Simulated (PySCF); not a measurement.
**Computed properties of C4H2Cl3F, SMILES FC(Cl)(Cl)C(Cl)=C=C**

C4H2Cl3F, SMILES FC(Cl)(C(=C=C)Cl)Cl. Coordinates come from a B3LYP-D3(BJ)/def2-SVP optimisation. The structure was generated by enumeration, and PubChem lists no compound with its InChIKey, so it may never have been made. The values are those of a single conformer. All values are computed for the isolated molecule unless a solvent is named; none is compared with measurement here.

**Structure.** The optimised structure has Cs symmetry. All 24 harmonic modes at B3LYP-D3(BJ)/def2-SVP (PySCF) are real, so it is a minimum. With heavy atoms numbered as in [CH2:1]=[C:2]=[C:3]([Cl:4])[C:5]([F:6])([Cl:7])[Cl:8], the shortest bond between them is C1–C2 at 1.306 Å and the longest C5–Cl8 at 1.796 Å.

**Vibrations.** The strongest infrared lines (harmonic, unscaled, degenerate partners summed) lie at 825 cm⁻¹ (240 km/mol, C 90 %), 1046 cm⁻¹ (216 km/mol, C 82 %, F 14 %), 832 cm⁻¹ (119 km/mol, C 87 %). The softest mode is at 47 cm⁻¹ and the zero-point energy is 30.4 kcal/mol.

**Electronic structure.** HF/def2-TZVP (PySCF) places the frontier levels at -10.55 and 2.49 eV, a gap of 13.04 eV, and gives a dipole moment of 2.72 D. PBE/def2-TZVP (PySCF) at the same geometry gives -6.67 and -2.48 eV, so its gap is 8.85 eV narrower. An orbital gap is neither the optical nor the fundamental gap.

**Excitations.** TDDFT-B3LYP/def2-SVPD (PySCF) has S1 at 4.63 eV (268 nm, f = 0.000, dark); the most intense of the 10 singlets computed lies at 6.51 eV (f = 0.19). T1 (TDA) is at 4.10 eV. TDDFT-PBE/def2-SVPD (PySCF) puts S1 at 4.30 eV. No vertical singlet excitation falls in the visible range (under 3.1 eV).

**NMR.** GIAO shifts at HF/pcSseg-1 (PySCF) (non-relativistic, atoms alike by connectivity averaged): ¹³C from 97.2 to 225.6 ppm against TMS; ¹H at 6.3 ppm against TMS; ¹⁹F at -54.9 ppm against CFCl3. Without spin–orbit terms, shifts of atoms bonded to Cl or Br come out too high.

**Solvation.** SMD-M06-2X/def2-SVP (PySCF) gives 0.6 kcal/mol in water, -5.3 kcal/mol in chlorobenzene, -4.5 kcal/mol in tetrahydrofuran (1 M in both phases, gas-phase geometry); of these solvents chlorobenzene holds the molecule best.
